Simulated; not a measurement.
Cn, 112 electrons, occupied as [Rn] 5f14 6d9 7s2 7p1 (a chosen configuration; the ground configuration is not known).

Method: scalar-relativistic Kohn-Sham, AM05, spin-polarised, spherical densities, point nucleus; open shells are filled with parallel spins first (spin-orbit coupling, left out, can overturn this in heavy ions); computed with a radial shooting solver on a logarithmic mesh with Libxc functionals.

Energy parts (hartree):
part                        energy
total                  -47048.8370
kinetic                 63518.3624
electron-nucleus      -126613.0508
Hartree                 16710.1526
exchange-correlation     -664.3013

Orbitals (lengths in bohr, moments of r in powers of bohr):
1s up: occ. 1; eigenvalue (hartree) -7117.186; <r> 0.009718; <1/r> 192.4; <r^2> 0.0001384
1s down: occ. 1; eigenvalue (hartree) -7117.186; <r> 0.009718; <1/r> 192.4; <r^2> 0.0001384
2s up: occ. 1; eigenvalue (hartree) -1449.576; <r> 0.04091; <1/r> 45.20; <r^2> 0.002017
2s down: occ. 1; eigenvalue (hartree) -1449.575; <r> 0.04091; <1/r> 45.20; <r^2> 0.002017
2p up: occ. 3; eigenvalue (hartree) -1079.553; <r> 0.04157; <1/r> 31.37; <r^2> 0.002132
2p down: occ. 3; eigenvalue (hartree) -1079.552; <r> 0.04157; <1/r> 31.37; <r^2> 0.002132
3s up: occ. 1; eigenvalue (hartree) -388.0608; <r> 0.1070; <1/r> 15.99; <r^2> 0.01318
3s down: occ. 1; eigenvalue (hartree) -388.0600; <r> 0.1070; <1/r> 15.99; <r^2> 0.01318
3p up: occ. 3; eigenvalue (hartree) -289.6074; <r> 0.1173; <1/r> 12.27; <r^2> 0.01602
3p down: occ. 3; eigenvalue (hartree) -289.6066; <r> 0.1173; <1/r> 12.27; <r^2> 0.01602
3d up: occ. 5; eigenvalue (hartree) -231.7626; <r> 0.1083; <1/r> 11.04; <r^2> 0.01369
3d down: occ. 5; eigenvalue (hartree) -231.7615; <r> 0.1083; <1/r> 11.04; <r^2> 0.01369
4s up: occ. 1; eigenvalue (hartree) -110.6941; <r> 0.2285; <1/r> 6.959; <r^2> 0.05898
4s down: occ. 1; eigenvalue (hartree) -110.6928; <r> 0.2285; <1/r> 6.959; <r^2> 0.05898
4p up: occ. 3; eigenvalue (hartree) -78.94047; <r> 0.2579; <1/r> 5.577; <r^2> 0.07553
4p down: occ. 3; eigenvalue (hartree) -78.93922; <r> 0.2579; <1/r> 5.577; <r^2> 0.07553
4d up: occ. 5; eigenvalue (hartree) -56.94610; <r> 0.2664; <1/r> 4.987; <r^2> 0.08149
4d down: occ. 5; eigenvalue (hartree) -56.94467; <r> 0.2664; <1/r> 4.987; <r^2> 0.08149
4f up: occ. 7; eigenvalue (hartree) -36.50656; <r> 0.2528; <1/r> 4.627; <r^2> 0.07366
4f down: occ. 7; eigenvalue (hartree) -36.50520; <r> 0.2528; <1/r> 4.627; <r^2> 0.07366
5s up: occ. 1; eigenvalue (hartree) -28.69854; <r> 0.4509; <1/r> 3.291; <r^2> 0.2273
5s down: occ. 1; eigenvalue (hartree) -28.69578; <r> 0.4509; <1/r> 3.291; <r^2> 0.2273
5p up: occ. 3; eigenvalue (hartree) -18.14106; <r> 0.5247; <1/r> 2.660; <r^2> 0.3089
5p down: occ. 3; eigenvalue (hartree) -18.13852; <r> 0.5247; <1/r> 2.660; <r^2> 0.3089
5d up: occ. 5; eigenvalue (hartree) -10.13772; <r> 0.5924; <1/r> 2.269; <r^2> 0.3973
5d down: occ. 5; eigenvalue (hartree) -10.13499; <r> 0.5923; <1/r> 2.269; <r^2> 0.3972
5f up: occ. 7; eigenvalue (hartree) -2.82678; <r> 0.7098; <1/r> 1.828; <r^2> 0.5860
5f down: occ. 7; eigenvalue (hartree) -2.82199; <r> 0.7092; <1/r> 1.829; <r^2> 0.5848
6s up: occ. 1; eigenvalue (hartree) -5.22904; <r> 0.9219; <1/r> 1.490; <r^2> 0.9464
6s down: occ. 1; eigenvalue (hartree) -5.21922; <r> 0.9211; <1/r> 1.492; <r^2> 0.9448
6p up: occ. 3; eigenvalue (hartree) -2.41342; <r> 1.163; <1/r> 1.133; <r^2> 1.515
6p down: occ. 3; eigenvalue (hartree) -2.39648; <r> 1.162; <1/r> 1.134; <r^2> 1.511
6d up: occ. 5; eigenvalue (hartree) -0.43822; <r> 1.695; <1/r> 0.7654; <r^2> 3.337
6d down: occ. 4; eigenvalue (hartree) -0.41477; <r> 1.689; <1/r> 0.7679; <r^2> 3.313
7s up: occ. 1; eigenvalue (hartree) -0.45659; <r> 2.345; <1/r> 0.5445; <r^2> 6.216
7s down: occ. 1; eigenvalue (hartree) -0.43010; <r> 2.338; <1/r> 0.5462; <r^2> 6.185
7p up: occ. 1; eigenvalue (hartree) -0.08733; <r> 4.050; <1/r> 0.3112; <r^2> 19.25

The highest occupied level is 7p up at -2.376 eV. Summed over all electrons, <r^2> = 89.72 bohr^2, which gives a Langevin (diamagnetic) susceptibility term of -71.1 x 10^-6 cm^3/mol.

Cost: the run behind this took 0.65 s (wall time) on one thread (processor not recorded).
